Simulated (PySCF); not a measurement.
**Heavy-atom effects in `F[Te@OH21](F)(F)(F)(F)F`, F₆Te**

Mapped SMILES: `[F:1][Te@OH21:2]([F:3])([F:4])([F:5])([F:6])[F:7]`.

Calculated values (PySCF integrals, density fitting): GIAO shieldings, PBE/pcJ-1 (dyall-v2z on Te), gas phase, Gaussian nuclear model, PBE0-D3(BJ)/def2-SVP geometry.

Equivalent atoms are averaged.

Isotropic shieldings, Schrödinger Hamiltonian:
```
atoms  σ (ppm)
  Te2     2181
F1/F5    160.8
   F3    160.7
   F4    160.9
F6/F7    160.7
```

Task: Give the shieldings of the two-component calculation and the changes.

Result: 
| atoms | place against the nearest atom past Zn | scalar change | spin change | σ, full (ppm) |
| --- | --- | --- | --- | --- |
| Te2 | itself | -132 | +1008 | 3057 |
| F1/F5 | bonded | -85.6 | +16.6 | 91.8 |
| F3 | bonded | -85.7 | +16.6 | 91.7 |
| F4 | bonded | -85.6 | +16.6 | 92.0 |
| F6/F7 | bonded | -85.7 | +16.6 | 91.7 |

Scalar change: spin-free X2C less non-relativistic. Spin change: spin–orbit X2C less spin-free X2C; at a heavy nucleus it also holds the spin-dependent field terms, which shield all compounds of the element alike (a few ppm at F already).

Task: How much does spin–orbit coupling lower the total energy, and what happens to the HOMO–LUMO gap?

Result: With screened-nuclear spin–orbit coupling the energy falls by 29.6 eV, nearly all of it in the cores of the heavy atoms; the gap goes from 4.59 to 4.58 eV.

Run times: 3 timed runs behind this (PBE/pcJ-1 Te:dyall-v2z NMR shielding; inputs of 7 atoms) took 24 to 75 s of wall time each, on one thread of Arm Neoverse V1. The hosts were shared, so the times are rough.
